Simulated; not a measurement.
Energy profile

The step: C₂H₆AlF ([CH3][Al]([CH3])[F]) + H₂O → CH₄AlFO ([CH3][Al]([OH])[F]) + CH₄; bonds formed: C2–H5; dative contacts that become bonds: Al1–O6; bonds broken: Al1–C2, H5–O6 (atoms numbered as in the saddle structure below).

```xyz
13
angstrom
Al -0.6171 -0.1811 0.0929
C 1.3489 -0.2732 0.8538
C -0.7263 -0.2144 -1.8398
F -1.6037 -1.1672 1.0032
H 0.4205 0.8464 1.1374
O -0.5813 1.4707 0.9466
H 2.0522 -0.0479 0.0498
H 1.8239 0.0187 1.7973
H 1.2589 -1.3653 0.9396
H -0.1163 0.5708 -2.2946
H -1.7565 -0.0709 -2.1786
H -0.3872 -1.1720 -2.2456
H -1.1159 1.5854 1.7381
```

Electronic energies by CCSD(T) at an estimated basis limit (MP2 extrapolated from triple and quadruple zeta, plus CCSD(T) − MP2 in triple zeta), on PBE0-D4/def2-TZVP structures; C$_{2}$H$_{8}$AlFO, closed shell; no counterpoise correction. Program: an electronic-structure code. Basis: def2-TZVPP and def2-QZVPP. Cores are frozen in the correlated methods. Extrapolation: Hartree–Fock as exp(−7.88 √X), correlation as X^−2.97.

(1) Give the profile in eV, counted from the separated reactants. (Judge from chemistry; the value comes from the calculation.)

The T1 diagnostic stays at or below 0.012.

Answers

(1) By the calculation:
```tsv
point	eV
separated: C$_{2}$H$_{6}$AlF (linked as [CH3][Al]([CH3])[F]; Al1, C2, C3, F4, H7, H8, H9, H10, H11, H12; singlet) + H$_{2}$O (H5, O6, H13; singlet)	0.000
start structure	-0.899
saddle	-0.061
end structure	-1.616
separated: CH$_{4}$AlFO (linked as [CH3][Al]([OH])[F]; Al1, C3, F4, O6, H10, H11, H12, H13; singlet) + CH$_{4}$ (C2, H5, H7, H8, H9; singlet)	-1.503
```
The saddle lies below the separated reactants: the barrier is submerged.

The step is the kind of ligand exchange by which a precursor binds to a hydroxyl group, or is hydrolysed, in atomic layer deposition of oxides.

For scale, one of the runs: CCSD(T)/def2-TZVPP, 278 basis functions, launched by `dft run in.yaml --threads 8 --pin off --events-out ev --progress --plain --max-ram 19148MiB`. The run took 2.7 min on 8 CPU threads of an Arm Neoverse V1 (shared host), with 8 GiB of host memory at its peak.
